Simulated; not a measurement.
C3H2F4, SMILES `C=C(F)C(F)(F)F`. The species carries charge 0 and has multiplicity 1.

```tsv
atom	x (Å)	y (Å)	z (Å)
C1	0.190	1.417	-0.095
C2	-0.465	0.276	-0.082
F3	-1.783	0.193	-0.241
C4	0.143	-1.088	0.110
F5	-0.098	-1.870	-0.945
F6	1.463	-1.008	0.273
F7	-0.372	-1.693	1.183
H8	-0.338	2.350	-0.241
H9	1.261	1.425	0.039
```

(1) List the harmonic frequencies (cm⁻¹, unscaled) at PBE0-D4/def2-TZVP. (Best estimate.)

(2) Is this a minimum?

(3) Give the ideal-gas thermochemistry at 298.15 K and 1 bar (rigid rotor, harmonic oscillator; point group Cs, symmetry number 1).

(4) And at 400, 500, 600, 800 and 1000 K?

(5) Rotational constants (cm⁻¹)?

## Answers

(1) The program gave: 66, 236, 237, 368, 421, 503, 579, 621, 692, 760, 806, 925, 966, 1178, 1196, 1233, 1390, 1419, 1776, 3200, 3303.

(2) Yes, all 21 modes are real.

(3) Zero-point energy 130.8 kJ/mol; H(298) − E = 149.8 kJ/mol; entropy 334.8 J/(mol·K), of which translation 167.9, rotation 114.0, vibration 52.8; G(298) − E = 50.0 kJ/mol. Modes under 100 cm⁻¹ are hindered rotations or soft bends, so the harmonic entropy is rough.

(4) 
```csv
T (K),H − E (kJ/mol),S (J/mol/K),G − E (kJ/mol)
400,160.9,366.9,14.2
500,173.7,395.3,-23.9
600,187.9,421.1,-64.8
800,219.2,466.0,-153.6
1000,253.1,503.8,-250.7
```

(5) 0.1245, 0.08271, 0.06712.

Wall-clock times of runs on this molecule (9 atoms): PBE0-D4/def2-TZVP relaxation, 22 s; PBE0-D4/def2-TZVP vibrational analysis, 1.9 min. They ran on 4 threads (processor not recorded). The program was a development build.
